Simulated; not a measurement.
Reaction (substitution at a C–Ge bond): `[CH3][Ge]([Cl])([Cl])[Cl]` + `OB(O)O[SiH3]` → `COB(O)O[SiH3]` + `[Cl][GeH]([Cl])[Cl]`

Gas-phase electronic energies from the program, PBE0-D4/def2-TZVP geometries. CCSD(T)/CBS adds triple-zeta CCSD(T) − MP2 to the extrapolated MP2 energy (def2 sets, frozen cores). Functionals use def2-TZVPP. For Ge outer-core shells are correlated without core-valence functions, which leaves a few kJ/mol of doubt a bond. Scalar relativity is left out up to krypton. One conformer a species, not always the lowest.

```csv
level,ΔE (eV)
r2SCAN-D4,1.24
ωB97X-V,1.19
SCS-MP2/def2-TZVPP,1.28
SCS-MP2/def2-QZVPP,1.28
```

(1) What does CCSD(T)/CBS give? (Estimate.)

Largest T1 diagnostic among the species: 0.012.

Answers

(1) The program gave: +1.28 eV. The listed levels differ from it by -0.04, -0.09, 0.00, 0.00 eV.

The D4 term adds +0.03 eV with B3LYP and +0.02 eV with PBE0; it sums over pairs of atoms, weighted by their polarisabilities, and B3LYP, whose exchange is more repulsive, gets the larger term. In def2-TZVPP, CCSD(T) changes the Hartree–Fock value by +0.14 eV (the triples alone add +0.01 eV) and MP2 changes it by +0.24 eV.

B3LYP here is the variant with VWN-RPA as its local correlation; programs differ in this.

CCSD(T)/CBS has its own doubt, a few kJ/mol and more with outer-core shells, so smaller differences from it don't rank the levels.

Wall-clock times of runs on species here (5 to 13 atoms): PBE0-D4/def2-TZVPP single point (4 runs), 2.2 to 7 s each on 2 to 4 threads, plus one NVIDIA H100 GPU for one of the runs; PBE0-D4/def2-TZVP vibrational analysis (3 runs), 1.9 to 2.7 min each on 2 to 4 threads. They ran on AMD EPYC 7R13 or Arm Neoverse V1 (where recorded). Some hosts and some GPUs were shared, and the program was a development build.
